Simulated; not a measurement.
The gradient vanishes at this geometry of H2O2Si2 (point group Cs).

```xyz
6

O      2.8283    -0.0586    -0.2063
Si    -0.8902     0.0694    -0.1857
O      0.1941    -0.2353     1.1232
Si     1.3068    -0.0262    -0.0998
H     -1.7615    -1.0576    -0.5563
H     -1.6774     1.3082    -0.0752
```
Charge 0, spin multiplicity 1.

Task: Is this stationary point a minimum or a saddle point for frozen-core MP2/def2-TZVP, restricted? Give the evidence from the Hessian.

Result: Minimum. Vibrational wavenumbers (cm⁻¹): 205, 236, 473, 488, 604, 635, 765, 891, 1006, 1268, 2317, 2333. Another start of this set ends 232.7 kJ/mol lower at this level (bonds 2 H–Si, 4 O–Si; C2v).
